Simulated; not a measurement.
Reaction (redistribution): `[CH3][AlH][SiH2]Cl` + `[SiH3]C[SiH]1CO1` → `[SiH3][CH2][AlH][SiH2]Cl` + `C[SiH]1CO1`

Program: an electronic-structure code. Geometries: PBE0-D4/def2-TZVP. ΔE: electronic, gas phase. CBS: MP2 limit from def2 TZ/QZ plus the TZ coupled-cluster correction, frozen cores. DFT in def2-TZVPP. Each species was taken in one conformer, which may not be the lowest. Close contacts that the SMILES don't draw, and that count in the energies: Cl···Al 2.50 Å in `[SiH3][CH2][AlH][SiH2]Cl`.

CCSD(T)/CBS gives -5.2 kJ/mol.

Task: Another level gave -11.7 kJ/mol. Which?
A. PBE/def2-TZVPP
B. HF/def2-TZVPP
C. PBE-D4/def2-TZVPP
D. CCSD/def2-TZVPP

Result: C. PBE-D4 -11.7, CCSD/def2-TZVPP -1.1, PBE -6.9, HF/def2-TZVPP 18.0 kJ/mol.

Largest T1 diagnostic among the species: 0.013.

In def2-TZVPP, CCSD(T) changes the Hartree–Fock value by −23.4 kJ/mol (the triples alone add −4.3 kJ/mol) and MP2 changes it by −25.4 kJ/mol. The D4 term adds −7.9 kJ/mol with B3LYP and −4.2 kJ/mol with PBE0; it sums over pairs of atoms, weighted by their polarisabilities, and B3LYP, whose exchange is more repulsive, gets the larger term.

B3LYP here is the variant with VWN-RPA as its local correlation; programs differ in this.

CCSD(T)/CBS has its own doubt, a few kJ/mol and more with outer-core shells, so smaller differences from it don't rank the levels.

Wall-clock times of runs on species here (10 to 13 atoms): PBE-D4/def2-TZVPP single point (4 runs), 2.8 to 7 s each; CCSD(T)/def2-TZVPP single point (4 runs), 1.7 to 17 min each. They ran on 2 to 4 threads of various AMD EPYC and Arm Neoverse processors. The hosts were shared with other jobs. The program was a development build.
